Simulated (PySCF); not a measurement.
Computed structure and properties of [Sm(OCH3)3(H2O)]−

System: [Sm(OCH3)3(H2O)]− (singlet in the valence; each metal's 4f electrons, 6 of them, lie in its core potential, out of spins and levels; a saddle point, relaxed within its symmetry); start: template (Cs). Method: PySCF 2.14.0, RKS PBE0, Sm lcecp-0-SVP with ECP52, O def2-SVP, C def2-SVP, H def2-SVP; non-relativistic Hamiltonian with scalar-relativistic core potentials where named; density fitting; no spin-orbit coupling.

Input of the relaxation:

```python
mol = gto.M(atom='''
Sm    -0.09324     0.09324    -0.09324
O      1.19556     1.38204     1.19556
C      2.00966     2.19614     2.00966
H      2.63896     2.82544     1.38026
H      1.38026     2.82544     2.63896
H      2.63896     1.56674     2.63896
O     -1.38204    -1.19556     1.19556
C     -2.19614    -2.00966     2.00966
H     -2.82544    -2.63896     1.38026
H     -1.56674    -2.63896     2.63896
H     -2.82544    -1.38026     2.63896
O      1.19556    -1.19556    -1.38204
C      2.00966    -2.00966    -2.19614
H      1.79986    -1.79986    -3.24494
H      3.05846    -1.79986    -1.98634
H      1.79986    -3.05846    -1.98634
O     -1.62754     1.62754    -1.62754
H     -1.42374     2.51264    -1.96814
H     -2.51264     1.42374    -1.96814''',
    basis={'Sm': 'lcecp-0-SVP', 'O': 'def2-SVP', 'C': 'def2-SVP', 'H': 'def2-SVP'},
    ecp={'Sm': 'lcecp-0-SVP'},
    charge=-1, spin=0)
mf = dft.RKS(mol, xc='PBE0')
mf.grids.atom_grid = (50, 194)  # f atoms: unpruned, at least (60, 302)
mf = mf.density_fit()  # fitting sets: Sm AutoAux, O def2-universal-JKFIT, C def2-universal-JKFIT, H def2-universal-JKFIT
mf.conv_tol = 1e-08; mf.max_cycle = 55
mf.kernel(dm0)  # dm0: converged density of the start geometry
# quasi-Newton relaxation in Cartesian coordinates to a largest gradient under 0.00045 Eh/bohr, steps kept in the point group
```

Run from Python with OMP_NUM_THREADS=4; the lines above give its settings. Where DIIS fails, smearing, a level shift and second-order steps follow.
It took 8 min on 4 threads of Intel(R) Xeon(R) 6975P-C (Granite Rapids), on a shared host, from the converged density of the start.

Course of the relaxation:

| step | energy above end (eV) | largest force component within the symmetry (eV/Å) |
| --- | --- | --- |
| 0 | 1.1612 | 2.114 |
| 1 | 0.6422 | 0.519 |
| 2 | 0.5334 | 0.250 |
| 3 | 0.4894 | 0.257 |
| 4 | 0.4297 | 0.263 |
| 5 | 0.4146 | 0.214 |
| 6 | 0.3995 | 0.134 |
| 7 | 0.3813 | 0.110 |
| 54 | 0.0010 | 0.034 |
| 55 | 0.0007 | 0.037 |
| 56 | 0.0004 | 0.029 |
| 57 | 0.0002 | 0.016 |
| 58 | 0.0000 | 0.009 |
| 59 | 0.0000 | 0.012 |
(The steps between are left out.)

Relaxed geometry (Cs):

```xyz
19

Sm   -0.0228    0.0228    0.3871
O     1.2398    1.5882    1.4807
C     1.9697    2.4588    2.2105
H     2.7923    2.9683    1.6391
H     1.3770    3.3051    2.6516
H     2.4909    2.0010    3.0937
O    -1.5882   -1.2398    1.4807
C    -2.4588   -1.9697    2.2105
H    -2.9683   -2.7923    1.6391
H    -2.0010   -2.4909    3.0937
H    -3.3051   -1.3770    2.6516
O     0.8241   -0.8241   -1.6794
C     1.5626   -1.5626   -2.5422
H     1.3514   -1.3514   -3.6260
H     2.6710   -1.4170   -2.4456
H     1.4170   -2.6710   -2.4456
O    -0.9982    0.9982   -2.0823
H    -0.0353    1.0442   -2.2216
H    -1.0442    0.0353   -2.2216
```

```tsv
contact	Å
Sm1–O2 (OCH3)	2.289
Sm1–O7 (OCH3)	2.289
Sm1–O12 (OCH3)	2.388
Sm1–H18 (H2O)	2.802
```

On the finer grid (75, 302):

- HOMO: not given (4f levels lie in the core)
- LUMO: not given (4f levels lie in the core)
- Dipole about the centre of mass: 1.27 D
- Set of Mulliken populations of Sm1 outside the core potential: s 2.14, p 6.27, d 0.80, f 0.04
- D3(BJ) dispersion energy (not in the energies): -0.288 eV

```json
{"atom": "Sm1", "Mulliken (e)": "0.75", "Löwdin (e)": "0.47", "spin (e)": "0.00"}
{"atom": "O2", "Mulliken (e)": "-0.63", "Löwdin (e)": "-0.45", "spin (e)": "0.00"}
{"atom": "C3", "Mulliken (e)": "0.19", "Löwdin (e)": "0.03", "spin (e)": "0.00"}
{"atom": "H4", "Mulliken (e)": "-0.05", "Löwdin (e)": "-0.03", "spin (e)": "0.00"}
{"atom": "H5", "Mulliken (e)": "-0.05", "Löwdin (e)": "-0.03", "spin (e)": "0.00"}
{"atom": "H6", "Mulliken (e)": "-0.05", "Löwdin (e)": "-0.03", "spin (e)": "0.00"}
{"atom": "O7", "Mulliken (e)": "-0.63", "Löwdin (e)": "-0.45", "spin (e)": "0.00"}
{"atom": "C8", "Mulliken (e)": "0.19", "Löwdin (e)": "0.03", "spin (e)": "0.00"}
{"atom": "H9", "Mulliken (e)": "-0.05", "Löwdin (e)": "-0.03", "spin (e)": "0.00"}
{"atom": "H10", "Mulliken (e)": "-0.05", "Löwdin (e)": "-0.03", "spin (e)": "0.00"}
{"atom": "H11", "Mulliken (e)": "-0.05", "Löwdin (e)": "-0.03", "spin (e)": "0.00"}
{"atom": "O12", "Mulliken (e)": "-0.67", "Löwdin (e)": "-0.47", "spin (e)": "0.00"}
{"atom": "C13", "Mulliken (e)": "0.18", "Löwdin (e)": "0.02", "spin (e)": "0.00"}
{"atom": "H14", "Mulliken (e)": "-0.06", "Löwdin (e)": "-0.03", "spin (e)": "0.00"}
{"atom": "H15", "Mulliken (e)": "-0.04", "Löwdin (e)": "-0.02", "spin (e)": "0.00"}
{"atom": "H16", "Mulliken (e)": "-0.04", "Löwdin (e)": "-0.02", "spin (e)": "0.00"}
{"atom": "O17", "Mulliken (e)": "-0.31", "Löwdin (e)": "-0.10", "spin (e)": "0.00"}
{"atom": "H18", "Mulliken (e)": "0.19", "Löwdin (e)": "0.09", "spin (e)": "0.00"}
{"atom": "H19", "Mulliken (e)": "0.19", "Löwdin (e)": "0.09", "spin (e)": "0.00"}
```

The 4f levels lie in the core potential and are missing. Their spin isn't counted.

On the grid (50, 194), as all that follows. Harmonic modes: 4 unstable, so a saddle point once the symmetry is let go (counted below −25 cm⁻¹); lowest -498 cm⁻¹ (negative: unstable), highest 3763 cm⁻¹, zero-point energy 3.868 eV.

Taking off one OCH3 (charge -1, singlet; the rest: singlet) in vacuum, both parts rigid, costs 3.99 eV; the small basis without counterpoise inflates it.

Rigid scan of OCH3 along the line from its metal, all other atoms held (where the atom bridges, its other bond changes as well):

```json
{"distance to O2 (Å)": "1.99", "energy (eV)": "0.682"}
{"distance to O2 (Å)": "2.09", "energy (eV)": "0.259"}
{"distance to O2 (Å)": "2.19", "energy (eV)": "0.056"}
{"distance to O2 (Å)": "2.29", "energy (eV)": "0.000"}
{"distance to O2 (Å)": "2.39", "energy (eV)": "0.042"}
{"distance to O2 (Å)": "2.49", "energy (eV)": "0.146"}
{"distance to O2 (Å)": "2.69", "energy (eV)": "0.450"}
{"distance to O2 (Å)": "2.99", "energy (eV)": "0.961"}
{"distance to O2 (Å)": "3.39", "energy (eV)": "1.564"}
{"distance to O2 (Å)": "3.89", "energy (eV)": "2.141"}
```

Taking off one H2O (charge 0, singlet; the rest: singlet) in vacuum, both parts rigid, costs 0.93 eV; the small basis without counterpoise inflates it.

Rigid scan of H2O along the line from its metal, all other atoms held (where the atom bridges, its other bond changes as well):

(distance to O17 (Å), energy (eV)): (2.53, 0.170), (2.63, 0.066), (2.73, 0.015), (2.83, 0.000), (2.93, 0.011), (3.03, 0.039), (3.23, 0.124), (3.53, 0.274), (3.93, 0.451), (4.43, 0.606)

One start shape was tried, so this needn't be the lowest isomer.

An lcecp potential fixes the number of 4f electrons, so in runs with it no electron can move into or out of that shell.
